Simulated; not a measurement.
Rf+, 103 electrons, occupied as [Rn] 5f14 6d1 7s1 6f1 (not the ground configuration). All-electron calculation, non-relativistic Kohn-Sham, LDA (Slater exchange, Perdew-Wang correlation), spin-polarised, spherical densities, point nucleus; open shells are filled with parallel spins first (spin-orbit coupling, left out, can overturn this in heavy ions); relativity is left out, which matters for an element this heavy. Program: a radial shooting solver on a logarithmic mesh with Libxc functionals.

X-ray form factor f0, the Fourier transform of the density (f0(0) = 103):

sin(theta)/lambda (1/angstrom)  f0 (electrons)
0.05                                   101.182
0.1                                     97.748
0.15                                    93.559
0.2                                     88.862
0.25                                    83.992
0.3                                     79.178
0.4                                     70.285
0.5                                     62.723
0.6                                     56.397
0.8                                     46.592
1                                       39.631
1.25                                    33.430
1.5                                     28.518
2                                       20.502

The calculation behind this took 0.38 s (wall time) on one thread (processor not recorded).
